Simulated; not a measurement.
Al(SMe2)Me3 (C5H15AlS) was relaxed with PBE-D4 (def2-SVP) in these states: charge +1 doublet, neutral singlet. The geometries follow in no particular order.

A:

```xyz
22

Al    0.639    0.697    0.229
S    -1.574   -0.234   -0.054
C    -1.509   -1.988    0.439
C    -1.823   -0.325   -1.859
H    -0.727   -2.539   -0.117
H    -2.505   -2.434    0.257
H    -1.299   -2.012    1.525
H    -1.023   -0.910   -2.351
H    -2.813   -0.780   -2.047
H    -1.822    0.717   -2.233
C     1.919   -0.904    0.448
H     2.922   -0.476    0.632
H     1.811   -1.299   -0.587
H     1.623   -1.634    1.221
C     0.706    1.141    2.262
H     1.718    1.534    2.466
H     0.428    0.292    2.910
H    -0.073    1.934    2.202
C     0.815    2.082   -1.123
H     1.738    2.675   -0.954
H    -0.034    2.798   -1.114
H     0.884    1.665   -2.150
```

B:

```xyz
22

Al    0.3975    0.1568   -0.9952
S     0.5360   -0.2409    1.4969
C    -0.5341   -1.6959    1.7186
C    -0.5347    1.0760    2.1523
H    -1.4999   -1.5512    1.1976
H    -0.6916   -1.8897    2.7972
H     0.0011   -2.5512    1.2647
H    -1.4915    1.1147    1.5961
H    -0.7144    0.9153    3.2328
H     0.0121    2.0263    2.0056
C    -1.5660   -0.0217   -1.3066
H    -1.7952    0.2621   -2.3591
H    -2.1957    0.6452   -0.6759
H    -1.9481   -1.0588   -1.1821
C     1.5512   -1.3519   -1.5878
H     1.6316   -1.3604   -2.6978
H     1.1549   -2.3514   -1.3033
H     2.5897   -1.2812   -1.1988
C     1.1538    1.9984   -1.0168
H     1.2871    2.3408   -2.0675
H     2.1565    2.0644   -0.5412
H     0.4997    2.7541   -0.5297
```

Question: Judge from the bond lengths which geometry belongs to which state (an estimate).

Answer: A is the charge +1 doublet (Al1–S2 2.418 Å, Al1–C15 2.082 Å, Al1–C11 2.062 Å); B is the neutral singlet (Al1–S2 2.527 Å, Al1–C15 1.990 Å, Al1–C11 1.996 Å).

Of two timed runs behind this (PBE-D4/def2-SVP relaxation; inputs of 22 atoms), the shorter needed 15 s of wall time and the longer 56 s, on one NVIDIA H100 GPU, with 2 threads of AMD EPYC 7R13. Launch command: `dft run in.yaml --threads 2 --pin off --events-out ev --progress --plain --max-ram 22528MiB --backend cuda --devices 0, --max-vram 18GiB`. The hosts and some GPUs were shared with other jobs. The program was a development build.
